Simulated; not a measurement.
`[SiH3]O[SiH2][SiH3]` + `[GeH3][SeH]` → `[SiH3][Se][GeH3]` + `O[SiH2][SiH3]` at 500 K and 1 bar (ligand exchange at the Si–O bond).

Isolated molecules relaxed with PBE0-D4/def2-TZVP; ΔE leaves out vibrations. CCSD(T)/CBS is the MP2 limit (def2-TZVPP, def2-QZVPP) plus CCSD(T) − MP2 in def2-TZVPP, frozen cores. For Ge, Se outer-core shells are correlated without core-valence functions, which leaves a few kJ/mol of doubt a bond. Scalar relativity is left out up to krypton. One conformer a species, not always the lowest.

| species | CCSD(T)/CBS energy (Eh) | H − E (kJ/mol) | S (J/(mol·K)) |
| --- | --- | --- | --- |
| `[SiH3]O[SiH2][SiH3]` | -947.28799 | 243.7 | 472.4 |
| `[GeH3][SeH]` | -4479.23116 | 112.4 | 340.9 |
| `[SiH3][Se][GeH3]` | -4769.53721 | 174.8 | 428.4 |
| `O[SiH2][SiH3]` | -656.96789 | 187.7 | 379.8 |

H − E and S are ideal-gas, rigid-rotor, harmonic terms from PBE0-D4/def2-TZVP, for one conformer and one mirror image of each species. 1 Eh = 2625.50 kJ/mol, R = 8.31446 J/(mol·K).

**Question.** By hand: ΔE, ΔH, ΔS and ΔG.

**Answer.** ΔE = (-4769.53721) + (-656.96789) − (-947.28799) − (-4479.23116) = 0.01405 Eh = 36.9 kJ/mol. Δ(H − E) = 174.8 + 187.7 − 243.7 − 112.4 = 6.4, so ΔH = 43.3 kJ/mol. ΔS = 428.4 + 379.8 − 472.4 − 340.9 = -5.1 J/(mol·K). ΔG = 43.3 − 500 × (-5.1)/1000 = 45.8 kJ/mol.

**Question.** By hand: the equilibrium constant, and the temperature at which ΔG would vanish if ΔH and ΔS stayed fixed.

**Answer.** log₁₀ K = −ΔG/(RT ln 10) = -4.8. ΔH and −TΔS have one sign here, so there is no such temperature. One of them is within its doubt of zero, so this could turn.

The number of gas molecules stays the same, so ΔS is small and ΔH decides. A doubt of 5 kJ/mol in ΔE shifts log₁₀ K by 0.5 here. Other conformers and mirror images would add mixing entropy, several J/(mol·K) or more a flexible species. Modes under 60 cm⁻¹, often nearly free rotors, make the harmonic entropy too high. These are equilibria of isolated gas molecules and say nothing of rates. Largest T1 diagnostic: 0.012 (customary marks: 0.02 for closed shells, 0.045 for open ones).

Wall-clock times of runs on species here (6 to 12 atoms): PBE0-D4/def2-TZVPP single point (4 runs), 2.2 to 2.7 s each on 2 to 4 threads; MP2/def2-QZVPP single point (4 runs), 11 to 19 s each on 2 to 4 threads; PBE0-D4/def2-TZVP relaxation (4 runs), 11 s to 3.1 min each on 2 to 4 threads; CCSD(T)/def2-TZVPP single point (4 runs), 2.4 to 74 s each on 2 to 4 threads, plus one NVIDIA H100 GPU for one of the runs; PBE0-D4/def2-TZVP vibrational analysis (4 runs), 59 s to 2.3 min each on 2 to 4 threads. They ran on various AMD EPYC, Arm Neoverse and Intel Xeon processors (where recorded). Some hosts and some GPUs were shared, and the program was a development build.
